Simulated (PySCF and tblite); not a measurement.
Computed ¹H and ¹³C shifts (ppm) of 4 molecules with 6 carbons each, averaged over conformers at 298.15 K: GIAO PBE0/pcSseg-1 on GFN2-xTB geometries, unscaled, against TMS (¹H), TMS (¹³C) at the same level; H on other atoms than carbon is left out (PySCF, tblite).

P. ¹H: 6.60 (1H), 2.87 (1H), 1.38 (6H) ¹³C: 193.1 (1C), 174.7 (1C), 109.3 (1C), 34.3 (1C), 28.5 (2C)
Q. ¹H: 6.37 (1H), 5.81 (1H), 5.46 (1H), 5.01 (1H), 4.63 (2H), 2.98 (2H) ¹³C: 165.0 (1C), 133.3 (1C), 123.5 (1C), 105.7 (1C), 71.2 (1C), 35.2 (1C)
R. ¹H: 5.40 (1H), 4.12 (3H), 3.76 (3H) ¹³C: 144.0 (1C), 140.9 (1C), 121.3 (1C), 85.7 (1C), 59.6 (1C), 57.2 (1C)
S. ¹H: 2.66 (2H), 2.19 (2H), 1.89 (2H), 1.85 (2H) ¹³C: 206.8 (1C), 124.2 (1C), 43.9 (1C), 43.2 (1C), 32.5 (1C), 26.2 (1C)

The molecules:
1. 2,2-difluorocyclohexanone, C₆H₈F₂O, SMILES O=C1CCCCC1(F)F
2. C6H8FNO2, SMILES COc1c[nH]c(F)c1OC
3. C₆H₈FNS, SMILES CC(C)c1cc(F)ns1
4. C6H8O, SMILES C=CC1=CCCO1

(1) Which spectrum belongs to which molecule?

Unscaled shifts at such levels can be off by 15 ppm or more for ¹³C and 0.8 ppm for ¹H.

For scale, the study of O=C1CCCCC1(F)F took 65 s on 1 thread of Arm Neoverse V1, shared host (rough), launched as `OMP_NUM_THREADS=1 python ens_run.py task.json out`.

Answers

(1) P is 3; Q is 4; R is 2; S is 1.

Assigned:
1. [O:1]=[C:2]1[CH2:3][CH2:4][CH2:5][CH2:6][C:7]1([F:8])[F:9]: ¹³C: 206.8 (C2), 124.2 (C7), 43.9 (C3), 43.2 (C6), 32.5 (C4), 26.2 (C5) ppm.
2. [CH3:1][O:2][c:3]1[cH:4][nH:5][c:6]([F:7])[c:8]1[O:9][CH3:10]: ¹³C: 144.0 (C3), 140.9 (C6), 121.3 (C8), 85.7 (C4), 59.6 (C10), 57.2 (C1) ppm.
3. [CH3:1][CH:2]([CH3:3])[c:4]1[cH:5][c:6]([F:7])[n:8][s:9]1: ¹³C: 193.1 (C4), 174.7 (C6), 109.3 (C5), 34.3 (C2), 28.5 (C1/C3) ppm.
4. [CH2:1]=[CH:2][C:3]1=[CH:4][CH2:5][CH2:6][O:7]1: ¹³C: 165.0 (C3), 133.3 (C2), 123.5 (C1), 105.7 (C4), 71.2 (C6), 35.2 (C5) ppm.
